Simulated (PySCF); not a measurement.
One ligand changed at a time: L-Ag-X. Isolated molecules, 0 K electronic values unless said otherwise. One relaxed conformer stands for each flexible species; it need not be the lowest. Multiplicities are imposed; where one is given, others were not computed.

All values below come from B3LYP-D3(BJ)/def2-TZVP // r2SCAN-D4/def2-SVP in PySCF. All candidates: neutral, multiplicity 1. B3LYP has the VWN-RPA correlation part, as in Gaussian. 

The dipole moment is 11.98 D and the HOMO–LUMO gap comes out as 5.39 eV. The HOMO comes out as -7.68 eV.

Q: Identify which member has these values.
A. [Ag(C2H4)(CN)]
B. [Ag(C2H4)(CH3)]
C. [Ag(CNH)(CN)]
D. [Ag(NH3)(F)]

A: C, [Ag(CNH)(CN)]. The others give [Ag(C2H4)(CN)]: 9.29 D, 5.20 eV, -7.81 eV; [Ag(NH3)(F)]: 9.11 D, 5.39 eV, -6.77 eV; [Ag(C2H4)(CH3)]: 4.23 D, 4.05 eV, -5.73 eV
